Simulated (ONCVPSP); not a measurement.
# Logarithmic derivatives: Es (Z = 99), ONCV

```
Element                 : Es (Z = 99)
Generator               : ONCVPSP 4.0.1
Type                    : optimised norm-conserving Vanderbilt (ONCV)
Functional              : LDA (Perdew-Wang 92)
Relativity              : scalar-relativistic
Frozen core             : [Rn]
Valence charge          : 13
Reference configuration : 5f11 7s2
Partial waves           : 7s: rc 3.40 bohr, ncon 4, nbas 9, qcut 1.7 1/bohr, 2 projectors, debl 2.3 Ha; p scattering state at 0.38 Ha: rc 3.65 bohr, ncon 4, nbas 8, qcut 1.8 1/bohr, 2 projectors, debl 3.2 Ha; d scattering state at 0.12 Ha: rc 3.60 bohr, ncon 4, nbas 9, qcut 2.4 1/bohr, 2 projectors, debl 4 Ha; 5f: rc 0.95 bohr, ncon 4, nbas 7, qcut 10.8 1/bohr, 2 projectors, debl 1 Ha
Local potential         : polynomial inside 0.65 bohr (lpopt 5, dvloc0 0 Ha)
Core correction         : none
```

In the p channel the program set the typed energies aside and used 0.050, 3.250 Ha. In the d channel the program set the typed energies aside and used -0.030, 3.970 Ha.

The phase is arctan(r·R′/R) of the radial function R(r), unwrapped; energies in Ha, scanned from -2 to 5 Ha. A pole is an energy at which the radial function vanishes at the test radius. The pseudo phase is shifted by a multiple of π to meet the all-electron one at the reference energy, and phase errors are pseudo minus all-electron; the curves can meet again beyond the range given. Levels narrower than the energy grid can be missing from the lists of poles.

```tsv
channel	radius (bohr)	reference energy (Ha)	poles, all-electron	poles, pseudo	unbroken range about the reference energy with phases within 0.05 rad	phase error 1 Ha above the reference energy (rad)
s	3.45	-0.15	0.46, 3.15	0.43, 1.33, 3.19	below 0.8	-0.048
p	3.71	0.05	-0.90, 0.88, 3.35	0.75, 3.34, 3.58	-0.7 to 0.9	-0.078
d	3.65	-0.03	0.20, 1.91, 4.71	0.33, 4.22, 4.98	-0.1 to 0.1	+2.441
f	0.97	-0.17	none	none	the whole range	+0.000
```

Note: ghosts flagged at negative energy: s at -1168.9 eV, s at -272.1 eV, p at -826.7 eV, p at -113.3 eV, d at -355.1 eV and 1 more; GHOST(+) flagged for s at 38.3 eV, p at 94.6 eV, d at 116.0 eV, d at 225.9 eV. A true bound ghost makes a file unfit for plane-wave use.

Phases in the d channel:

| E (Ha) | all-electron | pseudo |
| --- | --- | --- |
| -1.98 | 1.409 | 1.425 |
| -1.80 | 1.400 | 1.418 |
| -1.62 | 1.389 | 1.409 |
| -1.44 | 1.375 | 1.399 |
| -1.26 | 1.358 | 1.387 |
| -1.08 | 1.336 | 1.370 |
| -0.90 | 1.306 | 1.348 |
| -0.72 | 1.260 | 1.314 |
| -0.54 | 1.183 | 1.255 |
| -0.36 | 1.014 | 1.120 |
| -0.18 | 0.349 | 0.520 |
| 0.00 | -1.153 | -1.148 |
| 0.18 | -1.548 | -1.479 |
| 0.36 | -1.734 | -1.581 |
| 0.54 | -1.955 | -1.636 |
| 0.72 | -2.568 | -1.674 |
| 0.90 | -3.906 | -1.706 |
| 1.08 | -4.364 | -1.737 |
| 1.26 | -4.520 | -1.770 |
| 1.44 | -4.600 | -1.810 |
| 1.62 | -4.652 | -1.860 |
| 1.80 | -4.692 | -1.931 |
| 1.98 | -4.727 | -2.041 |
| 2.16 | -4.761 | -2.234 |
| 2.34 | -4.801 | -2.624 |
| 2.52 | -4.853 | -3.317 |
| 2.70 | -4.941 | -3.916 |
| 2.88 | -5.149 | -4.218 |
| 3.06 | -6.050 | -4.373 |
| 3.24 | -7.302 | -4.465 |
| 3.42 | -7.583 | -4.525 |
| 3.60 | -7.685 | -4.569 |
| 3.78 | -7.739 | -4.603 |
| 3.96 | -7.773 | -4.632 |
| 4.14 | -7.798 | -4.665 |
| 4.32 | -7.819 | -7.746 |
| 4.50 | -7.836 | -7.808 |
| 4.68 | -7.852 | -7.828 |
| 4.86 | -7.867 | -7.844 |

Time and hardware: the ONCVPSP run behind this took 9.2 s (wall time) on one thread (processor not recorded).
